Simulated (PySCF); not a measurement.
Species: C6H4F3NS.
Z-matrix (Å and degrees, PBE0-D3(BJ)/def2-SVP geometry), rows numbered from 1:
```
F 
C   1  1.3302
F   2  1.3285  1  107.21
F   2  1.3265  1  108.53  3   117.19
S   2  1.8170  1  112.39  3  -123.86
C   5  1.7757  2   98.04  1    61.37
C   6  1.3954  5  121.08  2   -90.51
C   7  1.3910  6  118.24  5  -178.65
C   8  1.3954  7  118.42  6     0.13
N   9  1.3306  8  123.59  7    -0.13
C  10  1.3271  9  118.01  8     0.14
H   7  1.0921  6  120.09  5     1.55
H   8  1.0919  7  121.08  6  -179.96
H   9  1.0961  8  120.08  7   179.80
H  11  1.0958  6  119.50  5    -1.45
```

Computed with PySCF at PBE0/def2-SVPD, non-relativistic, on one gas-phase PBE0-D3(BJ)/def2-SVP geometry that isn't relaxed in the solvent. The solvent is an IEF-PCM continuum (van der Waals radii × 1.2), and excitations are vertical TDDFT with non-equilibrium linear response and a frozen core. Only the electrostatic response of the medium enters.

```json
{"run": "gas", "E − E(gas) (kcal/mol)": "0.00", "HOMO (eV)": "-7.71", "HOMO–LUMO gap (eV)": "6.09", "dipole (D)": "2.54", "lowest singlet (eV)": "4.56", "static polarisability (au)": "97.2"}
{"run": "P", "E − E(gas) (kcal/mol)": "-3.36", "HOMO (eV)": "-7.68", "HOMO–LUMO gap (eV)": "6.20", "dipole (D)": "3.14", "lowest singlet (eV)": "4.68", "static polarisability (au)": "122.0"}
{"run": "Q", "E − E(gas) (kcal/mol)": "-4.74", "HOMO (eV)": "-7.69", "HOMO–LUMO gap (eV)": "6.24", "dipole (D)": "3.41", "lowest singlet (eV)": "4.73", "static polarisability (au)": "134.5"}
```

Question: The runs were made in chloroform and dimethylsulfoxide. Which run belongs to which solvent?

Answer: P = chloroform, Q = dimethylsulfoxide. The dielectric constants are 4.711 (chloroform), 46.83 (dimethylsulfoxide), and the energy falls further as ε rises. The optical constants n² used for the excitations are 2.09, 2.19 in the same order. In this model the ground state sees the solvent through ε alone.

Question: How constant is the ratio of the lowering to (ε − 1)/(2ε + 1)?

Answer: 
| solvent | (ε − 1)/(2ε + 1) | E − E(gas) (kcal/mol) | ratio (kcal/mol) | polarisation term (kcal/mol) |
| --- | --- | --- | --- | --- |
| chloroform | 0.356 | -3.36 | -9.4 | -3.79 |
| dimethylsulfoxide | 0.484 | -4.74 | -9.8 | -5.63 |

The ratio changes by +3.8 % in size from chloroform to dimethylsulfoxide. The polarisation term is half the interaction of the solute with the induced surface charges.

Timing: 3 timed runs behind this (TDDFT PBE0/def2-SVPD; inputs of 15 atoms) needed 64 to 94 s of wall time each, on one thread of Arm Neoverse V1. The hosts were shared with other jobs, which can slow a run.
